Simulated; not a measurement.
The numbers below are computed, except where a source is named.
Nb3+, 38 electrons, occupied as [Kr] 4d1.75 5s0.25 (fractional occupations, a model configuration). Level of theory: Dirac Kohn-Sham, PBE, spin-unpolarised, spherical densities, finite nucleus; open shells fill j = l - 1/2 first; Fermi nuclear charge, rms radius 4.324 fm (a radial shooting solver on a logarithmic mesh with Libxc functionals).

Normalised radial functions P(r) = r R(r) (large component), r in bohr:

```
   r/bohr * 4p1/2, o 4p3/2, + 5s1/2 (the largest magnitude, 1.01, reaches the edge; | marks zero, & curves that meet)
 0.005136                             &+
 0.005931                             & +
  0.00685                             & +
 0.007911                             o*+
 0.009063                             |&+
  0.01047                             |&+
  0.01209                             |&+
  0.01396                             |&+
  0.01612                             | &+
  0.01862                             | &
   0.0215                             | &*
  0.02483                             | +&
  0.02868                             | + &
  0.03286                             | + o*
  0.03795                             |+   o*
  0.04383                             +     o*
  0.05062                            +|      &
  0.05845                           + |       &
  0.06751                           + |        &
  0.07796                          +  |        &
  0.09004                         +   |        &
    0.104                         +   |       &
   0.1191                         +   |     *o
   0.1376                          +  |   &
   0.1589                           + *o
   0.1835                          &  +
   0.2119                      &      | +
   0.2448                  *o         |   +
   0.2827                &            |     +
   0.3264               &             |     +
    0.377                &            |     +
   0.4319                   o*        |   +
   0.4988                         o*  |+
   0.5761                          +  |  o*
   0.6653                      +      |         o *
   0.7684                    +        |                 o*
   0.8874                   +         |                      o*
    1.025                    +        |                         o*
    1.184                        +    |                          &
    1.367                             +                       *o
    1.566                             |     +             *o
    1.808                             |           +  *o
    2.089                             |         *o     +
    2.412                             |     *o           +
    2.786                             |  *o              +
    3.217                             | &             +
    3.715                             |&           +
    4.291                             &        +
    4.955                             &    +
    5.677                             &  +
    6.557                             &+
    7.572                             &
    8.745                             &
     10.1                             &
```

4p1/2: eigenvalue -67.033 eV, 2 radial nodes at r = 0.162, 0.534 bohr, <r> = 1.25 bohr, 90 % of the charge inside 1.84 bohr. 4p3/2: eigenvalue -64.827 eV, 2 radial nodes at r = 0.166, 0.547 bohr, <r> = 1.28 bohr, 90 % of the charge inside 1.88 bohr. 5s1/2: eigenvalue -25.972 eV, 4 radial nodes at r = 0.0458, 0.184, 0.514, 1.36 bohr, <r> = 2.80 bohr, 90 % of the charge inside 3.99 bohr.

The run behind this took 0.13 s on one thread (processor not recorded).
